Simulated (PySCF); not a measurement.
## Electric field gradients of Au(pzH)H (SMILES [H][Au]<-[n]1ccc[nH]1)

Geometry (Å), atoms numbered from 1 in this order:
```xyz
11

Au   -0.058    0.015   -2.744
N    -0.062    0.063   -0.599
C    -0.764    0.788    0.267
C    -0.416    0.445    1.585
C     0.550   -0.536    1.450
N     0.723   -0.727    0.129
H    -1.486    1.517   -0.096
H    -0.810    0.859    2.509
H     1.116   -1.103    2.186
H     1.347   -1.371   -0.343
H    -0.041   -0.035   -4.313
```

Calculated values (PySCF 2.14 with density-fitted X2C routines): field gradients with picture change, PBE0/pcSseg-1 (x2c-TZVPall-2c with s functions decontracted on Au), two-component X2C with spin–orbit coupling (screened-nuclear two-electron part), isolated molecule, finite nuclei, PBE0-D3(BJ)/def2-SVP geometry.

Quadrupole moments (barn): 197Au 0.547, 14N 0.02044. Density functionals give field gradients at transition metals only roughly, most of all for d10 centres.

**Question.** Give Vzz, the asymmetry η and eQq/h.

**Answer.** 
```
nucleus  atoms  Vzz (au)     η  eQq/h (MHz)
  197Au    Au1    -6.164  0.12       -792.2
    14N     N2     0.751  0.66         3.61
    14N     N6    -0.725  0.62        -3.48
```

**Question.** Where would the pure NQR of 197Au at Au1 lie?

**Answer.** I = 3/2: ν = ½|eQq/h|(1 + η²/3)^½ = 397 MHz, an estimate for the free molecule; solids mostly lie some per cent lower.

**Question.** What do the heavy atoms' gradients become without picture change?

**Answer.** 
```csv
atoms,with picture change,without
Au1,-6.164,-8.774
```

Vzz in au. Without picture change the untransformed operator acts on decoupled orbitals, whose amplitude near the nucleus is too large.

Timing: the PySCF run behind this (11 atoms in its input) needed 3.6 min of wall time on one thread of Intel Xeon 6975P-C, with a peak memory of 1.6 GiB. The host was shared with other jobs, which can slow a run.
